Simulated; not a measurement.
Consider the substitution at a C–N bond: `FC(F)N[SiH3]` + `OC(F)(F)F` → `FC(F)OC(F)(F)F` + `N[SiH3]`.

Computed with an electronic-structure code on PBE0-D4/def2-TZVP structures; ΔE is electronic, products minus reactants. CCSD(T)/CBS adds triple-zeta CCSD(T) − MP2 to the extrapolated MP2 energy (def2 sets, frozen cores). This one scheme is used for every species. DFT in def2-TZVPP. One conformer a species, not always the lowest.

(1) Is it downhill or uphill in electronic energy at CCSD(T)/CBS, and by how much? (Best estimate.)

(2) What do these levels give: r2SCAN-D4, r2SCAN, MP2/def2-TZVPP, HF/def2-QZVPP, MP2/def2-QZVPP, HF/CBS(def2)? (Estimate.)

Largest T1 diagnostic among the species: 0.012.

## Answers

(1) The calculation gave: Uphill: ΔE = +32.1 kJ/mol.

(2) The program gave: r2SCAN-D4 29.0, r2SCAN 29.0, MP2/def2-TZVPP 33.4, HF/def2-QZVPP 26.0, MP2/def2-QZVPP 34.4, HF/CBS(def2) 25.9 kJ/mol.

In def2-TZVPP, CCSD(T) changes the Hartree–Fock value by +3.7 kJ/mol (the triples alone add −0.3 kJ/mol) and MP2 changes it by +7.0 kJ/mol.

Wall-clock times of runs on species here (6 to 10 atoms): PBE0-D4/def2-TZVPP single point (4 runs), 0.6 to 8 s each on 2 to 4 threads; CCSD(T)/def2-QZVPP single point, 49 s on 4 threads. They ran on various AMD EPYC and Arm Neoverse processors (where recorded). Some hosts were shared with other jobs. The program was a development build.
